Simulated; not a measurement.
Isolated molecules relaxed with PBE0-D4/def2-TZVP; ΔE leaves out vibrations. CCSD(T)/CBS is the MP2 limit (def2-TZVPP, def2-QZVPP) plus CCSD(T) − MP2 in def2-TZVPP, frozen cores. This one scheme is used for every species. For Se outer-core shells are correlated without core-valence functions, which leaves a few kJ/mol of doubt a bond. Scalar relativity is left out up to krypton. Each species was taken in one conformer, which may not be the lowest.

Consider the formal exchange of groups at the Si–Al bond: `[CH3][AlH][SiH3]` + `CC[SeH]` → `[SiH3]CC[SeH]` + `[CH3][AlH2]`.

```
           species  HF/CBS(def2) energy (Eh)
`[CH3][AlH][SiH3]`                -572.83426
         `CC[SeH]`               -2479.15828
   `[SiH3]CC[SeH]`               -2769.27200
     `[CH3][AlH2]`                -282.71559
```

**Question.** Work out ΔE.

**Answer.** ΔE = (-2769.27200) + (-282.71559) − (-572.83426) − (-2479.15828) = 0.00495 Eh = +3.1 kcal/mol. CCSD(T)/CBS gives +3.7 kcal/mol.

Largest T1 diagnostic among the species: 0.011.

The D4 term adds −1.1 kcal/mol with B3LYP and −0.6 kcal/mol with PBE0; it sums over pairs of atoms, weighted by their polarisabilities, and B3LYP, whose exchange is more repulsive, gets the larger term.

B3LYP here is the variant with VWN-RPA as its local correlation; programs differ in this.

Wall-clock times of runs on species here (7 to 12 atoms): PBE0-D4/def2-TZVPP single point (4 runs), 1.2 to 3.8 s each on 2 to 4 threads; CCSD(T)/def2-QZVPP single point, 6.2 min on 2 threads. The processor was Arm Neoverse V2 (where recorded). Some hosts were shared with other jobs. The program was a development build.
